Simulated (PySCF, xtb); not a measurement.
CH7FOSi3, SMILES O[Si]1(F)[SiH2]C[SiH2]1.

xtb with GFN2-xTB at its own geometry gives an orbital gap of 3.39 eV and a dipole moment of 0.92 D.

Geometry optimised at ωB97X-D3(BJ)/def2-SVP. The geometry has at least one imaginary mode, so it is a saddle point at that level. The structure was generated by enumeration, and PubChem lists no compound with its InChIKey, so it may never have been made. Other conformers were not sampled.

### Question
What does PBE/def2-TZVP in PySCF give? (Estimate from the structure and the level; the computed values follow.)

### Answer
gap 3.94 eV (levels -5.83 and -1.89 eV), dipole 0.17 D.
